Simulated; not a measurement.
`C[SiH](N)[GeH2][NH2]` and `C[SiH](N)[GaH2]` differ in one atom or group.

PBE0-D4/def2-TZVP geometries, multiplicity 1. Each molecule was computed in one conformer, which needn't be the lowest.

Scalar relativity is left out up to krypton.

```csv
property,`C[SiH](N)[GeH2][NH2]`
LUMO energy (B3LYP/def2-TZVPP) / eV,-0.25
HOMO energy (B3LYP/def2-TZVPP) / eV,-6.85
size of the dipole moment (ωB97M-V/def2-TZVPP) / D,0.95
HOMO–LUMO gap (B3LYP/def2-TZVPP) / eV,6.59
LUMO energy (PBE/def2-TZVPP) / eV,-0.83
LUMO energy (PBE0/def2-TZVPP) / eV,-0.01
```

(1) Give the same properties after the change, and the shifts. (Best estimate.)

## Answers

(1) The calculation gave: 
| property | `C[SiH](N)[GaH2]` | shift |
| --- | --- | --- |
| LUMO energy (B3LYP/def2-TZVPP) / eV | -2.13 | -1.88 |
| HOMO energy (B3LYP/def2-TZVPP) / eV | -6.74 | 0.11 |
| size of the dipole moment (ωB97M-V/def2-TZVPP) / D | 1.39 | 0.44 |
| HOMO–LUMO gap (B3LYP/def2-TZVPP) / eV | 4.61 | -1.98 |
| LUMO energy (PBE/def2-TZVPP) / eV | -2.66 | -1.83 |
| LUMO energy (PBE0/def2-TZVPP) / eV | -1.87 | -1.86 |

With PBE0 the HOMO rises by 0.15 eV and the LUMO falls by 1.86 eV, so the gap narrows by about 2.01 eV. PBE moves the HOMO by 0.01 eV and ωB97M-V by 0.27 eV. Dipoles are sizes alone; their direction can turn.

B3LYP here is the variant with VWN-RPA as its local correlation; programs differ in this.

Positive LUMOs are unbound, so they and the gaps depend on the basis.

Wall-clock times of runs on species here (12 to 15 atoms): PBE0-D4/def2-TZVPP single point (2 runs), 3.5 to 4.2 s each on 2 to 4 threads, plus one NVIDIA H100 GPU for one of the runs; PBE0-D4/def2-TZVP vibrational analysis, 2.8 min on 4 threads. They ran on AMD EPYC 7R13 or Arm Neoverse V1. The hosts and some GPUs were shared, so the times are rough. The program was a development build.
